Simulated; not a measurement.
The numbers below are computed, except where a source is named.
Removal energies from the copernicium ion Cn2+, [Rn] 5f14 6d9 7s1, by Delta-SCF beside the eigenvalue of the level emptied. Level of theory: scalar-relativistic Kohn-Sham, PBEsol, spin-polarised, spherical densities, finite nucleus; Fermi nuclear charge, rms radius of each element as measured or else 0.836 A^(1/3) + 0.57 fm (a radial shooting solver on a logarithmic mesh with Libxc functionals). Open shells are filled with parallel spins first.

| removed from | final configuration | Delta-SCF (eV) | -eigenvalue (eV) |
|---|---|---|---|
| 7s | [Rn] 5f14 6d9 | 32.917 | 28.278 |
| 6d | [Rn] 5f14 6d8 7s1 | 33.868 | 28.015 |
| 6p | [Hg] 5f14 6p5 6d9 7s1 | 89.597 | 82.504 |
| 5f | [Rn] 5f13 6d9 7s1 | 104.34 | 94.261 |

Time and hardware: 5 timed runs behind this took 0.51 to 0.54 s of wall time each (median 0.53 s), on one thread (processor not recorded).
